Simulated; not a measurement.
Results of a calculation; reference values are marked as such.
Species: Nd V. Configuration: [Kr] 4d10 4f4 5s2 5p4 (not the ground configuration). Code: a radial shooting solver on a logarithmic mesh with Libxc functionals. Model: Dirac Kohn-Sham, B86b exchange with PBE correlation, spin-unpolarised, spherical densities, finite nucleus; open shells fill j = l - 1/2 first; Fermi nuclear charge, rms radius 4.9123 fm.

X-ray form factor f0, the Fourier transform of the density (f0(0) = 56):

sin(theta)/lambda (1/angstrom),f0 (electrons)
0.05,55.416
0.1,53.766
0.15,51.314
0.2,48.399
0.25,45.333
0.3,42.342
0.4,37.011
0.5,32.618
0.6,28.962
0.8,23.314
1,19.517
1.25,16.499
1.5,14.292
2,10.465

The run behind this took 0.19 s on one thread (processor not recorded).
